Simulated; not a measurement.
Spin states of H3O3Ta (SMILES [OH][Ta]([OH])[OH]), each relaxed at B3LYP-D3(BJ)/def2-TZVP; lowest solutions found, singlets restricted, no spin–orbit coupling, no relativity up to Kr.
Multiplicity 1 (charge 0, multiplicity 1):
| atom | x (Å) | y (Å) | z (Å) |
|---|---|---|---|
| Ta | -0.0144 | -0.0108 | -0.0216 |
| O | -1.5172 | -1.0871 | -0.3132 |
| H | -2.0283 | -1.8797 | -0.1575 |
| O | 0.1442 | 1.6329 | -0.9019 |
| H | -0.1809 | 2.3013 | -1.5029 |
| O | 1.3294 | -0.5782 | 1.1507 |
| H | 2.1654 | -0.4542 | 1.5971 |
Multiplicity 3 (charge 0, multiplicity 3):
```json
[
 {"atom": "Ta", "x (Å)": "0.0330", "y (Å)": "-0.1805", "z (Å)": "-0.0183"},
 {"atom": "O", "x (Å)": "-1.5824", "y (Å)": "-1.1014", "z (Å)": "-0.4218"},
 {"atom": "H", "x (Å)": "-2.2971", "y (Å)": "-1.7253", "z (Å)": "-0.3217"},
 {"atom": "O", "x (Å)": "0.1580", "y (Å)": "1.3495", "z (Å)": "-1.2232"},
 {"atom": "H", "x (Å)": "-0.1982", "y (Å)": "2.2172", "z (Å)": "-0.9965"},
 {"atom": "O", "x (Å)": "1.6000", "y (Å)": "-0.1899", "z (Å)": "1.0614"},
 {"atom": "H", "x (Å)": "2.1847", "y (Å)": "-0.4452", "z (Å)": "1.7708"}
]
```

Codes used: unnamed code (Gaussian orbitals). Each number belongs to the level named beside it. In def2 rows elements past Kr take small-core potentials, without spin–orbit coupling.

The energy of multiplicity 3 less that of multiplicity 1 (kcal/mol) and the share of exact exchange:

```
functional          exact exchange (%)  value
------------------  ------------------  -----
PBE/def2-TZVPP                       0  13.82
PBE0/def2-TZVPP                     25  11.21
BLYP/def2-TZVPP                      0  16.73
B3LYP/def2-TZVPP                    20  15.11
BHLYP/def2-TZVPP                    50  12.53
r2SCAN/def2-TZVPP                    0   9.14
r2SCANh/def2-TZVPP                  10   8.52
```

Q: Take the value as linear in the share of exact exchange along PBE and PBE0. Give the slope, say whether the sign turns, and set the other functionals against that line.

A: 
Slope: (11.21 − (13.82))/2.5 ≈ -1 kcal/mol for each 10 %. The line keeps its sign from 0 to 100 %. At 50 % it gives 8.6 kcal/mol. The LYP pair gives (12.53 − (16.73))/5 = -0.84 for each 10 %. BHLYP, at 50 %, lies 3.9 from the PBE line. B3LYP, at 20 %, lies 3.4 from the PBE line. r2SCAN, with none, stands -4.7 from PBE. The r2SCAN pair gives -0.62 for 10 %.

The program is a code for electronic structure.
